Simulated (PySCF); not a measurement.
The same groups moved round the core (pyridine fluoro). Isolated molecules, 0 K electronic values unless said otherwise. Strings in code marks are SMILES.

The S1 excitation (TDA) from two functionals at the same geometries (B3LYP-D3(BJ)/def2-SVP), both in PySCF: PBE-D3(BJ)/def2-TZVP and TPSSh-D3(BJ)/def2-TZVP. Excitations are Tamm–Dancoff values on a coarser integration grid. The basis has no diffuse functions, so Rydberg states are missing or too high.

| species | TPSSh-D3(BJ)/def2-TZVP (eV) |
|---|---|
| `c1c(F)nccc1` | 5.15 |
| `Fc1cccnc1` | 4.77 |
| `Fc1ccncc1` | 4.95 |

Question: What does PBE-D3(BJ)/def2-TZVP give for each?

Answer: 
- `c1c(F)nccc1`: 4.72
- `Fc1cccnc1`: 4.34
- `Fc1ccncc1`: 4.39
Over these rows, drawn at random from the members with no instability flagged (it was tested for open shells, ions and some series alone), PBE minus TPSSh-D3(BJ): mean -0.48 eV, from -0.56 eV to -0.43 eV.
